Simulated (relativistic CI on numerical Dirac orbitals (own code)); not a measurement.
Level scheme of No⁶⁰⁺

Computed by Dirac-Coulomb-Breit CI, orbitals from a KLI potential per configuration, QED by a radiative potential, unscaled Slater integrals (own radial code, finite nucleus).

CI space (outside the closed core [Ar] 3d10): 4s²4p⁶4d⁶, 4s²4p⁶4d⁵4f, 4s²4p⁵4d⁷, 4s²4p⁴4d⁸, 4s4p⁶4d⁷, 4s4p⁶4d⁶4f, 4p⁶4d⁸, 4s²4p⁶4d⁵5s, 4s4p⁵4d⁸, 4s²4p⁶4d⁵5d, 4s²4p⁴4d⁷5s, 4s²4p⁶4d⁴5s², 4s²4p⁶4d⁵6s, 4s4p⁶4d⁶5s, 4p⁶4d⁷5s, 4s4p⁶4d⁵5s². Levels of other configurations are missing.

```csv
No.,Configuration,Term,J,E (10³ cm⁻¹),%,Next component (%),Landé g,Lifetime (s)
41,4s²4p⁶4d⁵4f,³H°,6,2877.3,28,25 ⁵G°,1.187,7.02e-10
42,4s²4p⁶4d⁵4f,³D°,2,2891.6,19,15 ³P°,1.199,2.14e-11
43,4s²4p⁵4d⁷,³G°,5,2918.8,17,17 4s²4p⁶4d⁵4f ³G°,1.173,5.49e-12
44,4s²4p⁵4d⁷,³D°,3,2938.1,16,14 4s²4p⁶4d⁵4f ³D°,1.178,7.66e-12
45,4s²4p⁵4d⁷,⁵G°,6,2980.8,53,34 ³H°,1.238,3.89e-11
46,4s²4p⁵4d⁷,³P°,0,3013.6,58,33 ¹S°,,3.49e-11
47,4s²4p⁶4d⁵4f,³D°,1,3052.4,27,22 ³P°,1.048,4.05e-12
48,4s²4p⁵4d⁷,³D°,3,3058.4,34,11 ³F°,1.191,2.80e-12
49,4s²4p⁵4d⁷,³G°,5,3058.5,26,19 ⁵F°,1.176,1.66e-12
50,4s²4p⁵4d⁷,³F°,4,3111.0,50,21 ⁵D°,1.254,6.70e-12
51,4s²4p⁵4d⁷,³P°,2,3113.6,32,26 ¹D°,1.243,1.01e-11
52,4s²4p⁵4d⁷,³F°,4,3140.1,31,15 ⁵D°,1.198,2.09e-12
53,4s²4p⁶4d⁶,³P,0,3146.4,62,21 ¹S,,2.86e-08
54,4s²4p⁵4d⁷,³P°,2,3150.1,23,15 ³D°,1.206,1.66e-12
55,4s²4p⁵4d⁷,³D°,3,3161.6,27,11 4s²4p⁶4d⁵4f ³D°,1.249,1.63e-12
56,4s²4p⁵4d⁷,³D°,3,3196.1,44,12 ¹F°,1.213,3.80e-12
57,4s²4p⁵4d⁷,³P°,1,3199.5,20,14 ¹P°,1.308,1.98e-12
58,4s²4p⁵4d⁷,¹P°,1,3272.1,23,22 ³D°,0.993,2.26e-12
59,4s²4p⁶4d⁵4f,³H°,4,3301.9,20,20 ⁵I°,1.046,1.60e-10
60,4s²4p⁶4d⁵4f,³G°,3,3309.8,21,18 ⁵F°,1.050,4.96e-11
61,4s²4p⁶4d⁵4f,⁷F°,2,3321.5,23,20 ³F°,1.035,3.92e-11
62,4s²4p⁶4d⁵4f,³D°,1,3333.7,25,23 ⁷F°,0.935,1.08e-11
63,4s²4p⁶4d⁵4f,⁵D°,0,3333.9,29,29 ⁷F°,,9.66e-11
64,4s²4p⁶4d⁵4f,³H°,5,3336.6,23,23 ⁵I°,1.002,1.16e-10
65,4s²4p⁶4d⁵4f,³I°,6,3337.3,29,29 ³K°,0.993,1.88e-10
66,4s²4p⁶4d⁵4f,³I°,5,3347.2,19,18 ³G°,1.080,2.25e-10
67,4s²4p⁶4d⁵4f,⁵H°,3,3352.5,22,21 ⁵G°,0.937,2.07e-11
68,4s²4p⁶4d⁵4f,³G°,4,3358.4,20,19 ⁵H°,1.070,5.94e-11
69,4s²4p⁶4d⁵4f,⁵G°,2,3359.9,45,17 ³F°,0.749,2.48e-10
70,4s²4p⁶4d⁵4f,³K°,7,3364.3,31,21 ³L°,1.027,1.10e-09
71,4s²4p⁶4d⁵4f,³F°,3,3375.9,24,15 ³G°,1.049,1.16e-10
72,4s²4p⁶4d⁵4f,³I°,6,3394.2,19,19 ¹I°,1.007,8.75e-10
73,4s²4p⁶4d⁵4f,³L°,8,3394.9,25,22 ³M°,1.018,7.62e-04
74,4s²4p⁶4d⁵4f,³F°,2,3398.5,22,17 ³P°,1.172,1.28e-10
75,4s²4p⁶4d⁵4f,³I°,5,3400.8,25,25 ³H°,1.004,6.20e-11
76,4s²4p⁶4d⁵4f,³H°,4,3402.2,33,19 ³G°,0.947,1.22e-10
77,4s²4p⁶4d⁵4f,³H°,6,3410.6,34,19 ³I°,1.084,6.13e-09
78,4s²4p⁶4d⁵4f,³G°,4,3417.8,20,17 ³H°,1.023,7.99e-11
79,4s²4p⁶4d⁵4f,³P°,0,3418.2,63,26 ⁵D°,,2.69e-09
80,4s²4p⁶4d⁵4f,³P°,1,3423.7,30,24 ³D°,1.188,3.33e-11
81,4s²4p⁶4d⁵4f,³F°,2,3438.9,25,18 ³P°,1.137,4.65e-11
82,4s²4p⁶4d⁵4f,³G°,3,3453.6,24,20 ³F°,1.039,6.47e-11
83,4s²4p⁶4d⁵4f,³H°,4,3462.5,35,17 ³G°,0.972,1.41e-10
84,4s²4p⁶4d⁵4f,⁵F°,1,3468.6,37,33 ³D°,0.581,3.47e-11
85,4s²4p⁶4d⁵4f,³H°,5,3469.5,28,18 ³I°,1.031,1.90e-10
```

Energies count from the lowest computed level; ° marks odd parity; lifetimes are radiative, by E1, M1, E2, M2, E3 decay to levels of this space only.

The mean weight of the leading LS term, summed over parents, in these 45 levels is 30 %, and that of the leading jj configuration (from the same eigenvectors) 89 %, so jj coupling describes them better and the LS labels are nominal.

At this charge energies of transitions that change n are usually good to better than 1 %, and those within a shell (Δn = 0) to a few per cent.

LS names give the leading component of a level, which can be under half, so a name can repeat, a term be missing and a line seem to break the LS rules.

The calculation behind this took 1.8 s of wall time on one thread (processor not recorded).
